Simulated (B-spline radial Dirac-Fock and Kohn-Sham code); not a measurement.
# Compton profile of Th⁷¹⁺

System: the Th⁷¹⁺ ion, [Ar] 3d1.

These are calculated numbers from a radial B-spline solver; the model is the impulse approximation on relativistic Hartree-Fock (Dirac-Fock) wave functions, averaged over the configuration. pz is in atomic units of momentum; subshell profiles are per electron, for a selection of subshells; open shells are spread over both j values by their weights.

```csv
pz,J total,J 2p3/2,J 3s1/2,J 3p3/2,J 3d5/2
0,0.4983,0.0154,0.0553,0.0355,0.0234
1,0.4965,0.0154,0.0545,0.0355,0.0234
1.5,0.4941,0.0154,0.0534,0.0354,0.0234
2.2,0.4893,0.0154,0.0513,0.0354,0.0234
3.2,0.4792,0.0154,0.0473,0.0352,0.0234
4.7,0.4573,0.0154,0.0395,0.0344,0.0234
6.9,0.4122,0.0153,0.0271,0.0315,0.0232
10,0.3333,0.0150,0.0133,0.0239,0.0223
15,0.2166,0.0140,0.00530,0.0102,0.0179
22,0.1276,0.0112,0.00469,0.00245,0.00933
32,0.07298,0.00663,0.00195,0.00182,0.00252
47,0.03282,0.00236,0.000246,0.000944,0.000310
69,0.01217,0.000485,0.000159,0.000199,2.11e-05
100,0.004266,6.86e-05,9.13e-05,2.66e-05,1.11e-06
150,0.001193,6.12e-06,2.73e-05,2.24e-06,< 1e-6
```

J(0) = 0.4983. The 3p3/2 subshell gives the largest part, 28 %.

Mean momentum ⟨p⟩ by subshell (a.u.): 1s1/2 107, 2s1/2 38.4, 2p1/2 49.7, 2p3/2 40.7, 3s1/2 20.5, 3p1/2 24.2, 3p3/2 21.6, 3d3/2 25.7, 3d5/2 24.9.
